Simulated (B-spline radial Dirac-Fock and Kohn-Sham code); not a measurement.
**7p1/2 photoionisation of Cf near threshold**

System: the Cf atom, [Rn] 5f9 7s2 7p1 (not the ground configuration). The computed 7p1/2 threshold is 4.23 eV; without correlation, outer thresholds are uncertain by 1 to 2 eV. With an open shell the threshold is an average over the terms of the final ion.

Calculated with a B-spline atomic structure program, using a relativistic central-field model (Hartree-Slater potential of the initial state, Latter tail, multipole expansion of the photon field, Dirac-Fock thresholds). Interchannel coupling and autoionising resonances are not included, so magnitudes near threshold are approximate.

| kinetic energy (eV) | σ (Mb) | β |
| --- | --- | --- |
| 1.5 | 4.24 | 1.31 |
| 2.3 | 3.16 | 1.43 |
| 3.7 | 2.14 | 1.55 |
| 5.7 | 1.31 | 1.67 |
| 9.0 | 0.716 | 1.78 |
| 14.0 | 0.341 | 1.86 |
| 21.9 | 0.142 | 1.89 |
| 34.2 | 0.0517 | 1.86 |
| 53.5 | 0.0180 | 1.74 |
| 83.7 | 0.00592 | 1.52 |
| 130.9 | 0.00189 | 1.14 |
| 204.6 | 0.000590 | 0.60 |
| 319.9 | 0.000197 | 0.09 |

The cross section shows no minimum in this range. It is largest at the lowest energy, 4.24 Mb. β ranges from 0.00 (at 400.0 eV) to 1.89.
